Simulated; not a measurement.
Values are calculated unless marked as measured or tabulated.
Bh4+, configuration [Rn] 5f14 6d3. Level of theory: Dirac Kohn-Sham, PBE, spin-unpolarised, spherical densities, finite nucleus; open shells fill j = l - 1/2 first; Fermi nuclear charge, rms radius 5.97 fm (estimated from 0.836 A^(1/3) + 0.57 fm) (a radial shooting solver on a logarithmic mesh with Libxc functionals).

Spin-orbit splittings of the eigenvalues, e(l+1/2) - e(l-1/2), with zeta = 2 splitting/(2l+1) and mean radii in bohr:

shell,occ.,splitting (eV),zeta (eV),<r> j=l-1/2,<r> j=l+1/2
2p,6,8390,5594,0.03454,0.04705
3p,6,2007,1338,0.1074,0.1297
3d,10,362.3,144.9,0.1108,0.1171
4p,6,561.0,374.0,0.2446,0.2859
4d,10,94.87,37.95,0.2780,0.2894
4f,14,27.35,7.813,0.2696,0.2749
5p,6,154.2,102.8,0.5080,0.5919
5d,10,22.34,8.934,0.6345,0.6612
5f,14,4.102,1.172,0.8185,0.8398
6p,6,28.25,18.83,1.140,1.375
6d,3,2.353,0.9411,1.780,1.869
7p,0,4.966,3.311,2.690,3.111

The calculation behind this needed 0.31 s of wall time on one thread (processor not recorded).
